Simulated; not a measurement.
A series at Ge: from `[CH3][Ge]([CH3])([CH3])[CH3]`, ligands are replaced one by one, each step taking up H₂ and setting free CH₄; n counts the steps. PBE0-D4/def2-TZVP geometries.

CBS adds triple-zeta CCSD(T) − MP2 to the MP2 limit, frozen cores; atoms without spin–orbit coupling. Outer-core shells of Ge are correlated without core-valence functions. Scalar relativity is left out up to krypton. Spin–orbit coupling is left out.

```
n                        molecule  atomization energy, CCSD(T)/CBS (kJ/mol)
0  `[CH3][Ge]([CH3])([CH3])[CH3]`                                    6303.5
1        `[CH3][GeH]([CH3])[CH3]`                                    5038.7
2              `[CH3][GeH2][CH3]`                                    3775.1
3                   `[CH3][GeH3]`                                         ?
4                            GeH₄                                    1251.4
```

By hand: fit a straight line y = ȳ + b (n − n̄) to the 4 given rows and predict n = 3.

n̄ = 1.750, ȳ = 4092.18; Σ(n − n̄)(y − ȳ) = -11050.73, Σ(n − n̄)² = 8.750, so b = -1262.94 kJ/mol a step. Prediction: 4092.18 + (-1262.94) × (1.250) = 2513.5 kJ/mol.

By hand: compare with the computed value, 2512.7 kJ/mol, and give the steps along the whole series.

The line misses by -0.8 kJ/mol (computed minus predicted). Steps: -1264.8, -1263.6, -1262.4, -1261.3 kJ/mol.

The steps differ by at most 3.5 kJ/mol, 0.3 % of a mean step, so the ligands' effects nearly add and a line is close. The miss is 0.0 % of the series' range. The energies themselves are unsure by some kJ/mol a bond, though much of that is common to the series.

Wall-clock times of runs on species here (5 to 17 atoms): PBE0-D4/def2-TZVP relaxation (5 runs), 2.5 to 19 s each on 2 to 4 threads, plus one NVIDIA H100 GPU for one of the runs; PBE0-D4/def2-TZVP vibrational analysis (4 runs), 17 s to 4.2 min each on 2 to 4 threads. They ran on AMD EPYC 7R13 or Intel Xeon Platinum 8488C (where recorded). Some hosts and some GPUs were shared with other jobs. The program was a development build.
